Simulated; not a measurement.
`[CH3][In]([NH2])[CH2]F` and `C[O][In]([CH3])[NH2]` differ in one atom or group.

PBE0-D4/def2-TZVP geometries, multiplicity 1. Each molecule was computed in one conformer, which needn't be the lowest.

Elements past krypton have def2 core potentials.

```
                                      property  `[CH3][In]([NH2])[CH2]F`
       HOMO–LUMO gap (ωB97M-V/def2-TZVPP) / eV                      9.97
            HOMO energy (PBE0/def2-TZVPP) / eV                     -6.79
            LUMO energy (PBE0/def2-TZVPP) / eV                     -0.56
           LUMO energy (B3LYP/def2-TZVPP) / eV                     -0.84
         HOMO energy (ωB97M-V/def2-TZVPP) / eV                     -9.20
size of the dipole moment (PBE/def2-TZVPP) / D                      1.55
```

(1) Give the same properties after the change, and the shifts. (Estimate.)

Results:

(1) The program gave:
| property | `C[O][In]([CH3])[NH2]` | shift |
| --- | --- | --- |
| HOMO–LUMO gap (ωB97M-V/def2-TZVPP) / eV | 10.08 | 0.11 |
| HOMO energy (PBE0/def2-TZVPP) / eV | -6.88 | -0.09 |
| LUMO energy (PBE0/def2-TZVPP) / eV | -0.64 | -0.08 |
| LUMO energy (B3LYP/def2-TZVPP) / eV | -0.95 | -0.11 |
| HOMO energy (ωB97M-V/def2-TZVPP) / eV | -9.27 | -0.07 |
| size of the dipole moment (PBE/def2-TZVPP) / D | 2.18 | 0.63 |

Dipoles are sizes alone; their direction can turn.

B3LYP here is the variant with VWN-RPA as its local correlation; programs differ in this.

Positive LUMOs are unbound, so they and the gaps depend on the basis.

Wall-clock times of runs on species here (12 to 13 atoms): PBE0-D4/def2-TZVPP single point (2 runs), 7 to 12 s each on 2 to 4 threads, plus one NVIDIA H100 GPU for one of the runs; PBE0-D4/def2-TZVP vibrational analysis, 2.6 min on one NVIDIA H100 GPU, with 2 threads. They ran on AMD EPYC or AMD EPYC 7R13. The hosts and some GPUs were shared, so the times are rough. The program was a development build.
